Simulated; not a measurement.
The numbers below are computed, except where a source is named.
Species: the actinium ion Ac48+. Configuration: [Kr] 4d5 (the NIST ground configuration). Level of theory: scalar-relativistic Kohn-Sham, PBEsol, spin-polarised, spherical densities, finite nucleus; open shells are filled with parallel spins first (spin-orbit coupling, left out, can overturn this in heavy ions); Fermi nuclear charge, rms radius 5.6697 fm (a radial shooting solver on a logarithmic mesh with Libxc functionals). Some entries of the table are withheld. Estimate them.

| orbital | occ. | eigenvalue (hartree) | <1/r> (bohr^-1) |
|---|---|---|---|
| 1s up | 1 | -4017.567 | 115.6 |
| 1s down | 1 | -4017.559 | 115.6 |
| 2s up | 1 | -812.8423 | 27.25 |
| 2s down | 1 | -812.5810 | 27.25 |
| 2p up | 3 | -697.0351 | 23.16 |
| 2p down | 3 | -696.8111 | 23.16 |
| 3s up | 1 | -265.7148 | 10.17 |
| 3s down | 1 | -265.5668 | 10.18 |
| 3p up | 3 | -233.0865 | 9.021 |
| 3p down | 3 | -232.9236 | 9.024 |
| 3d up | 5 | -203.9647 | 8.398 |
| 3d down | 5 | -203.7359 | 8.398 |
| 4s up | 1 | (1) | (2) |
| 4s down | 1 | (3) | (4) |
| 4p up | 3 | -108.5391 | 4.392 |
| 4p down | 3 | -107.9232 | 4.386 |
| 4d up | 5 | -97.01830 | 4.091 |
| 4d down | 0 | -96.39928 | 4.088 |

Answer. 
(1) 4s up eigenvalue (hartree): -120.4159
(2) 4s up <1/r> (bohr^-1): 4.836
(3) 4s down eigenvalue (hartree): -119.7887
(4) 4s down <1/r> (bohr^-1): 4.835

The run behind this took 0.15 s on one thread (processor not recorded).
